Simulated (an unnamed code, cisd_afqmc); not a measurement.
System: SiHF2, charge 0, doublet. SiHF2 (SMILES F[SiH]F, doublet).
B3LYP-D3(BJ)/def2-TZVP minimum from the unnamed code:
```xyz
4

Si    -0.3122    -0.3714    -0.1032
F     -0.2332     0.4434     1.2703
F      0.6965     0.3283    -1.1277
H      0.2011    -1.7466     0.1618
```
Charge 0, spin multiplicity 2.

Atomisation energy term by term, kcal/mol (programs: unnamed code, cisd_afqmc). Open shells are spin-unrestricted; no spin-orbit coupling. Cores are frozen in correlated methods. Rows without X2C or -DK are non-relativistic. AFQMC is phaseless with a CISD trial state; ± is one standard error, without the phaseless bias. Outlying blocks are dropped, and bars are widened where a walk drifts. Over all cases where full CI ran beside it in this data, AFQMC minus full CI had a median of +0.1 mEh and passed +0.4 mEh in a tenth of the cases. CBS(X,Y): correlation extrapolated as X^-3, Hartree-Fock from the larger set (Q,5: extrapolated as (X+1)exp(-9√X)). A bracket is a step between two methods taken in the basis named. 'core' is core correlation in cc-pwCVTZ (1s frozen past Ne), 'X2C' scalar relativity in cc-pVTZ-DK, both at CCSD(T). Where a partner has so few electrons that a lower coupled-cluster level is exact, that level stands in.

```json
[
 {"term": "Hartree-Fock", "basis": "CBS(cc-pV(Q+d)Z,cc-pV(5+d)Z)", "kcal/mol": "259.75"},
 {"term": "CCSD correlation", "basis": "CBS(cc-pV(Q+d)Z,cc-pV(5+d)Z)", "kcal/mol": "80.26"},
 {"term": "(T)", "basis": "CBS(cc-pV(Q+d)Z,cc-pV(5+d)Z)", "kcal/mol": "5.95"},
 {"term": "CCSDT(Q) - CCSD(T)", "basis": "cc-pV(D+d)Z", "kcal/mol": "0.47"},
 {"term": "core correlation", "basis": "cc-pwCVTZ", "kcal/mol": "-0.17"},
 {"term": "scalar relativity", "basis": "X2C, cc-pVTZ-DK", "kcal/mol": "-1.06"},
 {"term": "minus zero-point energy", "basis": "B3LYP-D3(BJ)/def2-TZVP, harmonic", "kcal/mol": "-8.15"},
 {"term": "sum: D0", "basis": "", "kcal/mol": "337.0"}
]
```

The step beyond CCSD(T) by other levels: AFQMC/CISD in cc-pV(D+d)Z 0.65 ± 0.27 kcal/mol.
